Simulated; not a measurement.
Reactions of C₂H₁₀AlNSi (`[CH3][AlH][CH2]N[SiH3]`).

Computed with an electronic-structure code on PBE0-D4/def2-TZVP structures; ΔE is electronic, products minus reactants. CCSD(T)/CBS is the MP2 limit (def2-TZVPP, def2-QZVPP) plus CCSD(T) − MP2 in def2-TZVPP, frozen cores. This one scheme is used for every species. DFT in def2-TZVPP. No spin–orbit coupling; open shells (•) take unrestricted orbitals. def2 core potentials past Kr. For Ge, I, Se, Te outer-core shells are correlated without core-valence functions, which leaves a few kJ/mol of doubt a bond. Scalar relativity is left out up to krypton. One conformer a species, not always the lowest. Close contacts that the SMILES don't draw, and that count in the energies: H···Al 1.94 Å in `B[Se][AlH][CH3]`; Te···Al 2.86 Å in `[CH3][AlH][CH2][TeH]`.

```json
{"reaction": "`[CH3][AlH][CH2]N[SiH3]` → `[CH2][AlH][CH3]`• + `[NH][SiH3]`•", "B2PLYP (kJ/mol)": "343", "CCSD/CBS(def2) (kJ/mol)": "353", "ωB97X-V (kJ/mol)": "365"}
{"reaction": "`[CH3][AlH][CH2]N[SiH3]` + `B[SeH]` → `B[Se][AlH][CH3]` + `CN[SiH3]`", "B2PLYP (kJ/mol)": "-132", "CCSD/CBS(def2) (kJ/mol)": "-135", "ωB97X-V (kJ/mol)": "-127"}
{"reaction": "`[CH3][AlH][CH2]N[SiH3]` → `C[CH]([SiH3])[AlH][NH2]`", "B2PLYP (kJ/mol)": "-92", "CCSD/CBS(def2) (kJ/mol)": "-93", "ωB97X-V (kJ/mol)": "-88"}
{"reaction": "`[CH3][AlH][CH2]N[SiH3]` + H₂Te → `[CH3][AlH][CH2][TeH]` + `N[SiH3]`", "B2PLYP (kJ/mol)": "-79", "CCSD/CBS(def2) (kJ/mol)": "-83", "ωB97X-V (kJ/mol)": "-67"}
{"reaction": "`[CH3][AlH][CH2]N[SiH3]` + H₂O → `[OH][AlH][CH2]N[SiH3]` + CH₄", "B2PLYP (kJ/mol)": "-150", "CCSD/CBS(def2) (kJ/mol)": "-142", "ωB97X-V (kJ/mol)": "-143"}
{"reaction": "`[CH3][AlH][CH2]N[SiH3]` + HI → `[CH3][AlH][I]` + `CN[SiH3]`", "B2PLYP (kJ/mol)": "-176", "CCSD/CBS(def2) (kJ/mol)": "-176", "ωB97X-V (kJ/mol)": "-167"}
{"reaction": "`[CH3][AlH][CH2]N[SiH3]` → `C[SiH](C)[NH][AlH2]`", "B2PLYP (kJ/mol)": "-207", "CCSD/CBS(def2) (kJ/mol)": "-207", "ωB97X-V (kJ/mol)": "-199"}
{"reaction": "`[CH3][AlH][CH2]N[SiH3]` + `NBO` → `[CH3][AlH][O]BN` + `CN[SiH3]`", "B2PLYP (kJ/mol)": "-163", "CCSD/CBS(def2) (kJ/mol)": "-156", "ωB97X-V (kJ/mol)": "-150"}
{"reaction": "`[CH3][AlH][CH2]N[SiH3]` + CH₃SH → `[CH3][AlH][S]C` + `CN[SiH3]`", "B2PLYP (kJ/mol)": "-126", "CCSD/CBS(def2) (kJ/mol)": "-123", "ωB97X-V (kJ/mol)": "-119"}
{"reaction": "`[CH3][AlH][CH2]N[SiH3]` + `[GeH3][c]1ccccc1` → `[CH3][AlH][c]1ccccc1` + `[SiH3]N[CH2][GeH3]`", "B2PLYP (kJ/mol)": "-12", "CCSD/CBS(def2) (kJ/mol)": "-8", "ωB97X-V (kJ/mol)": "-6"}
```

Give the CCSD(T)/CBS values in the same order. (Estimate.)

The calculation gave: 369, -136, -93, -86, -140, -172, -205, -151, -122, -6 kJ/mol.

Largest T1 diagnostic: 0.015, for `[NH][SiH3]`•.

Wall times of runs on species here (2 to 17 atoms): PBE0-D4/def2-TZVPP single point (23 runs), 0.2 to 8 s each on 2 to 4 threads, plus one NVIDIA H100 GPU for 2 of the runs; wB97X-V/def2-TZVPP single point (23 runs), 0.5 to 13 s each on 2 to 4 threads, plus one NVIDIA H100 GPU for 2 of the runs; MP2/def2-QZVPP single point (15 runs), 6 to 38 s each on 2 to 4 threads, plus one NVIDIA H100 GPU for 2 of the runs; PBE0-D4/def2-TZVP vibrational analysis (16 runs), 0.8 s to 9 min each on 2 to 4 threads, plus one NVIDIA H100 GPU for one of the runs. They ran on various AMD EPYC, Arm Neoverse and Intel Xeon processors (where recorded). Some hosts and some GPUs were shared, so the times are rough. The program was a development build.
